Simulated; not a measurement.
CH5BF2Si (`CB(F)[SiH2]F`), relaxed with RKS PBE0-D4/def2-TZVP from a PBE-D4/def2-SVP geometry. The force threshold is 0.005 eV/Å; the program also tests the step.

The species carries charge 0 and has multiplicity 1.

Start:

```xyz
10

C    -0.061   -1.112   -1.113
B    -0.730   -0.061   -0.171
F    -2.053    0.165   -0.249
Si    0.344    1.058    1.162
F     1.891    0.480    1.161
H    -0.763   -1.873   -1.511
H     0.338   -0.541   -1.985
H     0.822   -1.596   -0.650
H     0.397    2.518    0.784
H    -0.186    0.963    2.572
```

| step | energy (eV) | largest force (eV/Å) | largest move (Å) |
| --- | --- | --- | --- |
| 1 | -15101.7290 | 0.999 | 0.000 |
| 2 | -15101.7708 | 0.599 | 0.042 |
| 3 | -15101.7831 | 0.109 | 0.022 |
| 4 | -15101.7835 | 0.083 | 0.021 |
| 5 | -15101.7841 | 0.021 | 0.007 |
| 6 | -15101.7844 | 0.016 | 0.012 |
| 7 | -15101.7846 | 0.026 | 0.024 |
| 8 | -15101.7848 | 0.016 | 0.023 |
| 9 | -15101.7850 | 0.023 | 0.027 |
| 10 | -15101.7851 | 0.030 | 0.021 |
| 11 | -15101.7852 | 0.048 | 0.027 |
| 13 | -15101.7854 | 0.023 | 0.006 |
| 15 | -15101.7856 | 0.017 | 0.024 |
| 17 | -15101.7857 | 0.012 | 0.028 |
| 19 | -15101.7857 | 0.007 | 0.021 |
| 21 | -15101.7858 | 0.012 | 0.021 |
| 23 | -15101.7858 | 0.011 | 0.008 |
| 25 | -15101.7858 | 0.015 | 0.023 |
| 27 | -15101.7858 | 0.006 | 0.003 |
| 29 | -15101.7858 | 0.007 | 0.019 |
| 30 | -15101.7858 | 0.004 | 0.002 |

End:

```xyz
10

C    -0.078   -1.126   -1.120
B    -0.703   -0.065   -0.173
F    -2.019    0.141   -0.191
Si    0.361    1.086    1.136
F     1.923    0.709    1.029
H    -0.815   -1.680   -1.706
H     0.622   -0.632   -1.806
H     0.540   -1.830   -0.552
H     0.229    2.538    0.838
H    -0.059    0.858    2.546
```

Hardware: 4 threads of an Intel Xeon Platinum 8488C on a shared host. Wall time 74 s, peak host memory 0.47 GiB.
